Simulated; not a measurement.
Results of a calculation; reference values are marked as such.
Al II, 12 electrons, occupied as [He] 2s2 2p5 3s2 4f1 (not the ground configuration).

Level of theory: non-relativistic Kohn-Sham, PBE, spin-unpolarised, spherical densities, point nucleus (a radial shooting solver on a logarithmic mesh with Libxc functionals).

Energy parts (hartree):
| part | energy |
|---|---|
| total | -238.72928 |
| kinetic | 238.38579 |
| electron-nucleus | -558.00035 |
| Hartree | 98.11481 |
| exchange-correlation | -17.22953 |

Orbitals (lengths in bohr, moments of r in powers of bohr):
| orbital | occ. | eigenvalue (hartree) | <1/r> | <r^2> |
|---|---|---|---|---|
| 1s | 2 | -57.02046 | 12.58 | 0.01954 |
| 2s | 2 | -5.21932 | 2.401 | 0.4421 |
| 2p | 5 | -3.85175 | 2.298 | 0.4114 |
| 3s | 2 | -0.87796 | 0.6695 | 4.760 |
| 3p | 0 | -0.61423 | 0.5826 | 6.164 |
| 3d | 0 | -0.28597 | 0.3973 | 11.67 |
| 4s | 0 | -0.25515 | 0.2556 | 31.10 |
| 4f | 1 | -0.09147 | 0.1305 | 83.04 |

The highest occupied level is 4f at -2.489 eV. The configuration is held as typed, so some empty levels lie below it. The density falls to 0.001 e/bohr^3 at r = 3.59 bohr. The electron density at the nucleus is 1417 e/bohr^3. Virial ratio -V/T = 2.00144.

Time and hardware: the calculation behind this needed 0.07 s on one thread (processor not recorded).
